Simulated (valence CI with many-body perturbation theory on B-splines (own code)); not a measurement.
Values are calculated unless marked as measured or tabulated.
# Cm XXVI in three bases

Method: relativistic CI+MBPT: three valence electrons over a frozen Dirac-Fock core [Xe] 4f14, a basis of 7 s, 7 p, 8 d, 6 f, 4 g, 1 h functions for each j, with the one-electron correlation potential Σ1 (screened to all orders), the two-electron term Σ2, the three-electron term Σ3, Breit, model QED; selected single and double excitations, second order for the rest, scaled by the run's own slope (own B-spline code, finite nucleus).

No measured levels were compared; by estimate terms of the open shell hold to 2 to 4 % of their energy, and close levels can change places. Only levels of the ground parity were solved; by the run's estimate the other parity begins above the list, which can be wrong where configurations are misplaced.

The reference run has the lowest level (5d3/2^3) J=3/2 and an ionisation energy of 690.543 eV. Its largest variational space holds 4807 state functions.

Levels are named by their leading jj configuration (3d3/2^4 stands for four electrons in 3d with j = 3/2), which in mixed levels can hold well under half, so a name can repeat and another be missing. Letters in brackets count levels of one name in rising energy.

Changed runs:
A. basis 6 s, 6 p, 5 d, 5 f, 1 g
B. basis 5 s, 5 p, 4 d, 4 f

Excitation energies of the reference run in cm⁻¹, and shifts in cm⁻¹:

```tsv
Level	Reference	A	B
(5d3/2^2 5d5/2) J=5/2 [a]	99482	-168	-504
(5d3/2^2 5d5/2) J=3/2	110627	-110	-53
(5d3/2^2 5d5/2) J=7/2	119445	-35	+153
(5d3/2^2 5d5/2) J=9/2	120609	+8.4	+381
(5d3/2^2 5d5/2) J=1/2	120806	-63	+217
(5d3/2^2 5d5/2) J=5/2 [b]	162767	+94	+804
(5d3/2 5d5/2^2) J=7/2 [a]	216998	-142	-294
(5d3/2 5d5/2^2) J=9/2	226295	-116	-62
(5d3/2 5d5/2^2) J=3/2 [a]	234169	-61	+16
(5d3/2 5d5/2^2) J=1/2	239599	-23	+420
(5d3/2 5d5/2^2) J=5/2 [a]	242379	-51	+319
(5d3/2 5d5/2^2) J=11/2	244970	+16	+677
Ionisation energy (eV)	690.543	-0.045	-0.117
```

Run times: 3 timed runs behind this needed 52 to 62 s of wall time each, on one thread of Arm Neoverse V1. The hosts were shared with other jobs, which can slow a run.
